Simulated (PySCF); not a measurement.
C$_{3}$H$_{8}$Ge (SMILES C=C[CH2][GeH3]), singlet, geometry from GFN2-xTB; B3LYP/6-31G, IEF-PCM(water) (PySCF).

PySCF was given this input:
```python
from pyscf import gto, scf, dft, solvent

mol = gto.Mole()
mol.atom = '''
    Ge    1.066874    0.250476    0.065170
    C    -0.498454   -0.965093    0.039776
    C    -1.757219   -0.218370    0.304445
    C    -2.690479    0.021740   -0.598947
    H     2.344781   -0.506037   -0.129344
    H     0.971741    1.281277   -1.011915
    H     1.169801    0.976638    1.368520
    H    -0.546002   -1.464183   -0.929163
    H    -0.347053   -1.728616    0.806427
    H    -1.871920    0.155174    1.315105
    H    -2.602961   -0.338345   -1.611509
    H    -3.581449    0.579200   -0.365189
'''
mol.basis = '6-31g'
mol.charge = 0
mol.spin = 0
mol.verbose = 4
mol.build()

mf = dft.RKS(mol)
mf.xc = 'b3lyp'
mf = mf.PCM()
mf.with_solvent.method = 'IEF-PCM'
mf.with_solvent.eps = 78.3553
mf.kernel()
```

It wrote (shortened):

```
PySCF version 2.14.0

[INPUT] verbose = 4
[INPUT] num. atoms = 12
[INPUT] num. electrons = 58
[INPUT] charge = 0
[INPUT] spin (= nelec alpha-beta = 2S) = 0
[INPUT] symmetry False subgroup None
[INPUT] Mole.unit = angstrom
[INPUT] Symbol           X                Y                Z      unit          X                Y                Z       unit  Magmom
[INPUT]  1 Ge     1.066874000000   0.250476000000   0.065170000000 AA    2.016099669419   0.473331040777   0.123153451538 Bohr   0.0
[INPUT]  2 C     -0.498454000000  -0.965093000000   0.039776000000 AA   -0.941941545694  -1.823761454735   0.075165746331 Bohr   0.0
[INPUT]  3 C     -1.757219000000  -0.218370000000   0.304445000000 AA   -3.320662650882  -0.412659493821   0.575317669993 Bohr   0.0
[INPUT]  4 C     -2.690479000000   0.021740000000  -0.598947000000 AA   -5.084268453894   0.041082645948  -1.131845793130 Bohr   0.0
[INPUT]  5 H      2.344781000000  -0.506037000000  -0.129344000000 AA    4.430993912084  -0.956271338897  -0.244424735856 Bohr   0.0
[INPUT]  6 H      0.971741000000   1.281277000000  -1.011915000000 AA    1.836324354011   2.421262619704  -1.912242211339 Bohr   0.0
[INPUT]  7 H      1.169801000000   0.976638000000   1.368520000000 AA    2.210603510242   1.845578342843   2.586127995990 Bohr   0.0
[INPUT]  8 H     -0.546002000000  -1.464183000000  -0.929163000000 AA   -1.031794243465  -2.766904866244  -1.755863595079 Bohr   0.0
[INPUT]  9 H     -0.347053000000  -1.728616000000   0.806427000000 AA   -0.655835120709  -3.266610814541   1.523926169455 Bohr   0.0
[INPUT] 10 H     -1.871920000000   0.155174000000   1.315105000000 AA   -3.537416127096   0.293236361653   2.485188275046 Bohr   0.0
[INPUT] 11 H     -2.602961000000  -0.338345000000  -1.611509000000 AA   -4.918883402924  -0.639379385616  -3.045310657272 Bohr   0.0
[INPUT] 12 H     -3.581449000000   0.579200000000  -0.365189000000 AA   -6.767957739097   1.094529371348  -0.690107193704 Bohr   0.0

nuclear repulsion = 249.103795139892
number of shells = 42
number of NR pGTOs = 188
number of NR cGTOs = 70
basis = 6-31g
ecp = {}

******** <class 'pyscf.solvent._attach_solvent.PCMRKS'> ********
method = PCMRKS
initial guess = minao
damping factor = 0
level_shift factor = 0
DIIS = <class 'pyscf.scf.diis.CDIIS'>
diis_start_cycle = 1
diis_space = 8
diis_damp = 0
SCF conv_tol = 1e-09
SCF conv_tol_grad = None
SCF max_cycles = 50
direct_scf = True
direct_scf_tol = 1e-13
XC library pyscf.dft.libxc version 7.1.2
    S. Lehtola, C. Steigemann, M. J. T. Oliveira, and M. A. L. Marques,  SoftwareX 7, 1–5 (2018)
XC functionals = b3lyp
    P. J. Stephens, F. J. Devlin, C. F. Chabalowski, and M. J. Frisch,  J. Phys. Chem. 98, 11623 (1994)
radial grids:
    Treutler-Ahlrichs [JCP 102, 346 (1995); DOI:10.1063/1.469408] (M4) radial grids

becke partition: Becke, JCP 88, 2547 (1988); DOI:10.1063/1.454033
pruning grids: <function nwchem_prune>
grids dens level: 3
symmetrized grids: False
atomic radii adjust function: <function treutler_atomic_radii_adjust>
small_rho_cutoff = 0
******** <class 'pyscf.solvent.pcm.PCM'> (In testing) ********

WARN: PCM is an experimental feature. It is still in testing.
Features and APIs may be changed in the future.

lebedev_order = 29 (302 grids per sphere)
eps = 78.3553
frozen = False
Set gradient conv threshold to 3.16228e-05
Initial guess from minao.
tot grids = 141464
PCM E_diel = -0.000616007956056799
Solvent Energy = -0.000616007956056799
init E= -2195.36347426706
  HOMO = -0.285112480080603  LUMO = -0.0587212347091275  gap/eV = 6.16042
PCM E_diel = -0.00421785911238629
Solvent Energy = -0.00421785911238629
cycle= 1 E= -2195.72675379836  delta_E= -0.363  |g|= 0.358  |ddm|= 3.01
  HOMO = -0.186844409362795  LUMO = 0.0484785586385654  gap/eV = 6.40346
PCM E_diel = -0.00198591542215127
Solvent Energy = -0.00198591542215127
cycle= 2 E= -2195.71708425979  delta_E= 0.00967  |g|= 0.404  |ddm|= 0.807
  HOMO = -0.242861135986693  LUMO = 0.0181978166711505  gap/eV = 7.10378
PCM E_diel = -0.00232924142501781
Solvent Energy = -0.00232924142501781
cycle= 3 E= -2195.76370055661  delta_E= -0.0466  |g|= 0.0251  |ddm|= 0.452
  HOMO = -0.244860830106952  LUMO = 0.0164058989840221  gap/eV = 7.10943
PCM E_diel = -0.00242186755863194
Solvent Energy = -0.00242186755863194
cycle= 4 E= -2195.76381036806  delta_E= -0.00011  |g|= 0.0131  |ddm|= 0.034
  HOMO = -0.24382671231899  LUMO = 0.0174945012224419  gap/eV = 7.11091
PCM E_diel = -0.00238246464590691
Solvent Energy = -0.00238246464590691
cycle= 5 E= -2195.76385320836  delta_E= -4.28e-05  |g|= 0.00134  |ddm|= 0.0125
  HOMO = -0.243876608932004  LUMO = 0.0174833949939011  gap/eV = 7.11197
PCM E_diel = -0.00238739824513821
Solvent Energy = -0.00238739824513821
cycle= 6 E= -2195.76385348306  delta_E= -2.75e-07  |g|= 0.000729  |ddm|= 0.00165
  HOMO = -0.243889602980458  LUMO = 0.0174708529172447  gap/eV = 7.11198
PCM E_diel = -0.00238517555788414
Solvent Energy = -0.00238517555788414
cycle= 7 E= -2195.7638536013  delta_E= -1.18e-07  |g|= 0.0002  |ddm|= 0.000782
  HOMO = -0.243887731389177  LUMO = 0.0174748741901634  gap/eV = 7.11204
PCM E_diel = -0.00238560829605271
Solvent Energy = -0.00238560829605271
cycle= 8 E= -2195.76385361108  delta_E= -9.78e-09  |g|= 2.3e-05  |ddm|= 0.000161
  HOMO = -0.243886267942284  LUMO = 0.0174759056440847  gap/eV = 7.11203
PCM E_diel = -0.00238566038719502
Solvent Energy = -0.00238566038719502
cycle= 9 E= -2195.76385361118  delta_E= -9.87e-11  |g|= 4.02e-06  |ddm|= 3.54e-05
  HOMO = -0.243886673695906  LUMO = 0.0174756603860158  gap/eV = 7.11203
PCM E_diel = -0.00238566995010396
Solvent Energy = -0.00238566995010396
Extra cycle  E= -2195.76385361116  delta_E= 1.46e-11  |g|= 4.53e-06  |ddm|= 1.16e-05
converged SCF energy = -2195.76385361116
```
